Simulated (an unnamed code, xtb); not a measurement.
Final energies of C3H9O2Si (drawn as CO[Si](C)OC), multiplicity 2 in kcal/mol relative to the start "reference geometry (rough xTB geometry)", each level at its own relaxed geometry (xtb for GFN2-xTB, else the unnamed code in def2-TZVP; the unnamed code runs unrestricted). A star marks a level that ends at another structure (bonds, symmetry or shape) than B3LYP (VWN5). These are local relaxations, not a global search.

GFN2-xTB has no spin polarisation.

The structure taken as zero, at B3LYP (VWN5)/def2-TZVP:

```xyz
15

C     -2.1725    -0.9666    -0.1569
O     -0.8046    -0.6576    -0.3621
Si     0.1514     0.3121     0.5821
C     -0.2609     2.1359     0.3714
O      1.6899     0.1368     0.0254
C      2.3662    -1.0869    -0.2222
H     -2.8103    -0.0997    -0.3574
H     -2.4473    -1.7647    -0.8478
H     -2.3594    -1.3102     0.8655
H     -0.1602     2.4109    -0.6827
H     -1.2812     2.3481     0.6958
H      0.4211     2.7510     0.9603
H      3.3490    -0.8495    -0.6311
H      1.8188    -1.7008    -0.9417
H      2.5000    -1.6586     0.7015
```
Charge 0, spin multiplicity 2.

Some of these ends are very flat (a mode under 20 cm⁻¹), so their symmetry is not resolved and earns no star.

```csv
start,ends at B3LYP (VWN5) as,GFN2-xTB,PBE,B3LYP (VWN5)
"torsions set: C1-O2-Si3-C4 = 0 deg, C4-Si3-O5-C6 = 60 deg","same bonds (Cs); against the zero: another conformation, C–O–Si–O torsions 177° against 50/171°",0.2,2.1,[?]
reference geometry (rough xTB geometry),same bonds (C1),0.0,0.0,0.0
"torsions set: C1-O2-Si3-C4 = 90 deg, C4-Si3-O5-C6 = 0 deg",same bonds (C1); against the zero: nearly the same geometry,0.3*,0.0,0.0
flat 2D drawing taken as the geometry,complex of C2H6O2Si + CH3 (closest contact O···H 2.7 Å) (C1),5.0*,22.7*,20.8
"torsions set: C1-O2-Si3-C4 = 180 deg, C4-Si3-O5-C6 = -60 deg","same bonds (C1); against the zero: another conformation, C–O–Si–O torsions 58/60° against 50/171°",1.6,1.1,[?]
```

Question: Estimate the withheld B3LYP (VWN5) energies.

Answer: 
- torsions set: C1-O2-Si3-C4 = 0 deg, C4-Si3-O5-C6 = 60 deg, B3LYP (VWN5): 2.2
- torsions set: C1-O2-Si3-C4 = 180 deg, C4-Si3-O5-C6 = -60 deg, B3LYP (VWN5): 1.2

* torsions set: C1-O2-Si3-C4 = 90 deg, C4-Si3-O5-C6 = 0 deg, GFN2-xTB: same bonds (C1); against B3LYP (VWN5): another conformation, C–O–Si–C torsions 56/103° against 73/169°.
* flat 2D drawing taken as the geometry, GFN2-xTB: complex of C2H5O2Si + CH4 (closest contact C···H 2.0 Å) (C1).
* flat 2D drawing taken as the geometry, PBE: complex of C2H6O2Si + CH3 (closest contact O···H 2.4 Å) (Cs); against B3LYP (VWN5): another conformation or arrangement.

flat 2D drawing taken as the geometry at B3LYP (VWN5): The run left the plane of its flat start without a push: numerical noise or an electronic solution of lower symmetry broke it.
flat 2D drawing taken as the geometry at B3LYP (VWN5): Which piece holds the spin is not read from the run.
flat 2D drawing taken as the geometry at B3LYP (VWN5): Distances between the pieces and their soft modes are only loosely converged.
